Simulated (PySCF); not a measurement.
An unknown shows these calculated signals:

¹H NMR (300 MHz, computed): δ 7.93 (m, 2H), 7.81 (m, 1H), 7.80 (m, 2H), 6.79 (m, 1H).

¹³C{¹H} NMR (computed): δ 142.4 (C), 136.5 (CH), 134.2 (CH), 133.0 (CH), 122.8 (CH).

PySCF calculation with structure optimised with GFN2-xTB and GIAO PBE0/pcSseg-1 shieldings; non-relativistic, one computed conformer, no solvent, one averaged value for each set of equivalent atoms.

Shifts are taken against calculated references (same method and geometry level): ¹H and ¹³C vs TMS.

Problem. Which of these does the molecule contain: a Si–H bond, a Si–CH3 group, an aldehyde, a benzene ring?

Solution. 
- A Si–H bond: no.
- A Si–CH3 group: no.
- An aldehyde: no.
- A benzene ring: yes.

The data belong to SMILES FC(F)c1ccccc1, C$_{7}$H$_{6}$F$_{2}$; they needn't prove each group on their own.

Carbon signals by region: 5 in the sp2 and nitrile region (100–160 ppm).

Splittings by ¹⁹F in the carbon and heteronuclear signals aren't shown, as no couplings were computed. Shifts are as computed. Against solution values, carbons near 30 ppm lie about +3 ppm off and those near 130 ppm about +5 ppm. Of 1211 compounds with measured shifts, 218 miss one by over three times the rms of a fit or turn the order of signals round; such compounds aren't used in these exercises. No couplings were computed; multiplicities are counted from neighbouring protons, with m where these are inequivalent, close in shift, in a saturated or five-membered ring or joined by F or P, and br s for small geminal =CH2 splittings.

Timing: the PBE0/pcSseg-1 NMR shielding run behind this (15 atoms in its input) took 25 s (wall time) on one thread (processor not recorded).
